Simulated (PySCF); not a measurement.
Al(OH)2(SH) (AlH3O2S), SMILES [SH][Al]([OH])[OH]. Atoms are numbered in the order given.

```xyz
7

Al    -0.0055     0.4434     0.0000
O     -1.3791     1.4363     0.0000
H     -2.2960     1.1610     0.0000
O      1.5446     1.1282     0.0000
H      1.7224     2.0700     0.0000
S     -0.1192    -1.7294     0.0000
H      1.2283    -1.8416     0.0000
```

The structure is a stationary point at PBE0-D3(BJ)/def2-SVP. Other conformers were not sampled.

All values below come from B3LYP/def2-TZVPD (PySCF).

Mulliken values depend strongly on the basis, most of all with diffuse functions as here. ESP charges are fitted to the potential on shells at 1.4 to 2.0 van der Waals radii. Atomic charges (e):

```tsv
atom	ESP fit	Mulliken	meta-Löwdin	IAO
Al1	0.98	0.51	1.13	1.21
O2	-0.78	-0.44	-0.79	-0.84
H3	0.42	0.29	0.35	0.37
O4	-0.84	-0.43	-0.79	-0.84
H5	0.46	0.29	0.35	0.37
S6	-0.44	-0.38	-0.36	-0.39
H7	0.20	0.17	0.12	0.12
```
